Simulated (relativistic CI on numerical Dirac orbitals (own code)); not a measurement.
# Slater and spin-orbit integrals, Ts⁷²⁺

Computed by Dirac-Coulomb-Breit CI, separate exchange-only KLI orbitals for each configuration, QED by a radiative potential, unscaled Slater integrals (own radial code, finite nucleus).

Slater integrals F^k, G^k are unscaled and averaged over j, outside the closed core [Ar] 3d10; ζ comes from projecting the Hamiltonian with its Breit term on Σ l·s of the shell.

- 4s²4p⁶4d⁹: ζ(4d) = 606330 cm⁻¹; <r>(4d) = 0.225, <r^2>(4d) = 0.05813 (bohr units).
- 4s²4p⁶4d⁸4f: F^2(4d,4d) = 438840, F^4(4d,4d) = 298530, ζ(4d) = 605910, F^2(4d,4f) = 445410, F^4(4d,4f) = 287740, G^1(4d,4f) = 422640, G^3(4d,4f) = 300830, G^5(4d,4f) = 223920, ζ(4f) = 138550 cm⁻¹; <r>(4d) = 0.2251, <r^2>(4d) = 0.05819, <r>(4f) = 0.2055, <r^2>(4f) = 0.04762 (bohr units).
- 4s²4p⁵4d¹⁰: ζ(4p) = 6.1847e+06 cm⁻¹; <r>(4p) = 0.2197, <r^2>(4p) = 0.05534 (bohr units).

**Question.** Give the Racah parameters of the d shell in 4s²4p⁶4d⁸4f.

**Answer.** B = F²/49 − 5F⁴/441 = 5571 cm⁻¹ and C = 35F⁴/441 = 23693 cm⁻¹.

Averages of the first 10 configurations, taken without configuration mixing, which lowers the lowest level and can move excited configurations by several eV; other configurations of the list can lie among them:

| Configuration | Parity | States | Average energy above the lowest level (eV) |
| --- | --- | --- | --- |
| 4s²4p⁶4d⁹ | even | 10 | 77.5 |
| 4s²4p⁶4d⁸4f | odd | 630 | 602.1 |
| 4s²4p⁵4d¹⁰ | odd | 6 | 960.3 |
| 4s²4p⁵4d⁹4f | even | 840 | 1480.5 |
| 4s4p⁶4d¹⁰ | even | 2 | 1980.8 |
| 4s²4p⁶4d⁸5s | even | 90 | 1508.7 |
| 4s4p⁶4d⁹4f | odd | 280 | 2500.9 |
| 4s²4p⁶4d⁷4f5s | odd | 3360 | 2032.4 |
| 4s²4p⁶4d⁸5p | odd | 270 | 1958.4 |
| 4s²4p⁶4d⁸5d | even | 450 | 2352.6 |

The calculation behind this took 2 s on one thread of Intel Xeon Platinum 8375C (Ice Lake). The host was shared with other jobs, which can slow a run.
